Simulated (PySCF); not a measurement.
**NMR parameters of InCl2(SMe)**

InCl2(SMe), CH3Cl2InS, point group C1.

Bonds: In1-Cl2 2.337 Å, In1-Cl3 2.325 Å, In1-S4 2.368 Å, S4-C5 1.829 Å. C5 carries H6, H7, H8.

GIAO calculations in PySCF 2.14 on the PBE0-D3(BJ)/def2-SVP structure: isolated species, scalar relativity only through the core potential, equivalent atoms averaged; basis pcSseg-1 (def2-TZVP on In).

Q: Give the isotropic shieldings (ppm) with KT2, PBE0.

A: 
```json
{"atoms": "Cl2/Cl3", "environment": "chlorine bonded to In", "KT2": "846", "PBE0": "906"}
{"atoms": "S4", "environment": "sulfur bonded to C, In", "KT2": "514", "PBE0": "565"}
{"atoms": "C5", "environment": "carbon bonded to S, 3 H", "KT2": "167.6", "PBE0": "170.1"}
{"atoms": "H6/H7/H8", "environment": "hydrogen on a carbon bonded to S", "KT2": "28.73", "PBE0": "28.91"}
{"atoms": "HOMO–LUMO gap (eV)", "environment": "–", "KT2": "3.13", "PBE0": "5.18"}
```

Q: And the chemical shifts, against references computed in the same way?

A: 
```csv
atoms,"nucleus, reference",KT2,PBE0
Cl2/Cl3,"³⁵Cl, HCl",97,37
S4,"³³S, CS2",5,-69
C5,"¹³C, TMS",15.6,14.3
H6/H7/H8,"¹H, TMS",2.45,2.35
```

Q: Which part of the shielding of Cl2/Cl3 depends on the functional?

A: Diamagnetic: KT2 1150, PBE0 1148 ppm; paramagnetic: KT2 -304, PBE0 -242 ppm. The diamagnetic part, set mainly by inner electrons, hardly moves; the paramagnetic part goes with low-lying magnetically allowed excitations and carries the spread.

In is described by an effective core potential, so it has no shielding of its own here; spin–orbit effects on the atoms bonded to it, which can be large, are absent, and the values of these neighbours are rough. The averaged Cl atoms aren't alike in the static structure (σ from 834 to 858 ppm); the average presumes fast exchange among these sites.

Wall times with 8 atoms in the input: PBE0/pcSseg-1 In:def2-TZVP NMR shielding, 14 s; KT2/pcSseg-1 In:def2-TZVP NMR shielding, 20 s. They ran on one thread (processor not recorded). The times give a sense of scale, and aren't a controlled comparison.
